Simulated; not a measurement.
HOSi, charge +1, singlet, geometry from GFN2-xTB (a state made from the parent by changing its charge), atoms displaced at random by about 0.08 Å a coordinate; PBE0/cc-pVDZ, gradient.

The input:
Input:
```yaml
crystal:
  periodic: [false, false, false]
  atoms:
    - {symbol: O, position_ang: [0.14366745, 0.06084444, -0.94417194]}
    - {symbol: Si, position_ang: [0.04738107, -0.10276702, 0.52343387]}
    - {symbol: H, position_ang: [0.04118553, 0.06450813, 1.79679460]}
basis:
  gaussian:
    orbitals: cc-pVDZ
hamiltonian:
  xc: pbe0
total_charge: 1
output: {forces: true}
```

Q: Predict the main parts of the log of this run.

A: 
```
Functional definition: PBE0
356 factors; integrals over basis functions are off by at most 5.4e-4 eV
mean field evaluation 1: about -9901.7996 eV, gradient 1.0e2 eV
mean field evaluation 2: about -9720.8782 eV, gradient 2.0e2 eV
mean field evaluation 4: about -9923.8692 eV, gradient 5.0e0 eV
mean field evaluation 8: about -9923.9467 eV, gradient 5.8e-1 eV
mean field evaluation 16: about -9923.9466 eV, gradient 5.0e-5 eV
mean field -9923.94660708 eV, -364.6983111177 hartree, gradient 5.0e-5 eV, S^2 0.000000; 0 other end points of the search recorded, 0 dependent functions left out
the calculation of the forces begins
reference -9923.94662629 eV, -364.6983118236 hartree; 11, 11 occupied and 26, 26 virtual orbitals, 356 factors
Total energy: -9923.94662629 eV, -364.6983118236 hartree
Atom 0 at     0.143667     0.060844    -0.944172 Å, force     0.077903    -0.030392    -2.266629 eV/Å
Atom 1 at     0.047381    -0.102767     0.523434 Å, force     0.032244    -0.413895    -3.599094 eV/Å
Atom 2 at     0.041186     0.064508     1.796795 Å, force    -0.110147     0.444288     5.865723 eV/Å
Dipole moment:    -0.078925    -0.144885     1.131547 e Å
```
